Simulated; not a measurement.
Gas-phase electronic energies from the program, PBE0-D4/def2-TZVP geometries. CCSD(T)/CBS adds triple-zeta CCSD(T) − MP2 to the extrapolated MP2 energy (def2 sets, frozen cores). Functionals use def2-TZVPP. HSE06 is defined as in plane-wave codes. def2 core potentials past Kr. For Nb outer-core shells are correlated without core-valence functions, which leaves a few kJ/mol of doubt a bond. Each species was taken in one conformer, which may not be the lowest.

Reaction (substitution at a C–O bond): `CO[SiH](N)S` + `[NH]=[Nb]([OH])([OH])[F]` → `C[O][Nb](=[NH])([OH])[F]` + `N[SiH](O)S`

```tsv
level	ΔE (kJ/mol)	difference from CCSD(T)/CBS
r2SCAN0-D4	-8.2	1.3
HSE06-D4	-8.6	0.9
BHLYP-D4	-7.8	1.7
ωB97X-V	-6.5	3.0
PBE	-10.6	-1.1
BLYP	-11.8	-2.3
PBE0	-9.4	0.1
SCS-MP2/def2-TZVPP	-10.8	-1.3
MP2/def2-QZVPP	-11.4	-1.9
CCSD/CBS(def2)	-8.4	1.1
CCSD(T)/CBS	-9.5	0
```

Largest T1 diagnostic among the species: 0.021, so the coupled-cluster value is less sure than usual.

Leaving LDA and LC-ωPBE aside and taking each functional with its dispersion term where it has one, the values, not all of them listed here, spread over 4.7 kJ/mol, from B2PLYP to ωB97M-V.

CCSD(T)/CBS has its own doubt, a few kJ/mol and more with outer-core shells, so smaller differences from it don't rank the levels.

Wall times of runs on species here (8 to 12 atoms): HSE06-D4/def2-TZVPP single point, 2.8 s on 4 threads; PBE0-D4/def2-TZVP vibrational analysis (3 runs), 72 s to 2.4 min each on 2 to 4 threads. They ran on AMD EPYC 9R45 or Arm Neoverse V1 (where recorded). Some hosts were shared, and the program was a development build.
